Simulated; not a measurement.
Species: Cm. Configuration: [Rn] 5f6 6d1 7s2 7p1 (not the ground configuration). All-electron calculation, scalar-relativistic Kohn-Sham, SCAN, spin-unpolarised, spherical densities, finite nucleus; meta-GGA in the generalised Kohn-Sham scheme; Fermi nuclear charge, rms radius 5.8153 fm. Program: a radial shooting solver on a logarithmic mesh with Libxc functionals.

X-ray form factor f0, the Fourier transform of the density (f0(0) = 96):

sin(theta)/lambda (1/angstrom),f0 (electrons)
0.05,94.103
0.1,89.963
0.15,85.350
0.2,80.744
0.25,76.239
0.3,71.928
0.4,64.213
0.5,57.801
0.6,52.442
0.8,43.873
1,37.346
1.25,31.079
1.5,26.080
2,18.855

The calculation behind this took 0.23 s (wall time) on one thread (processor not recorded).
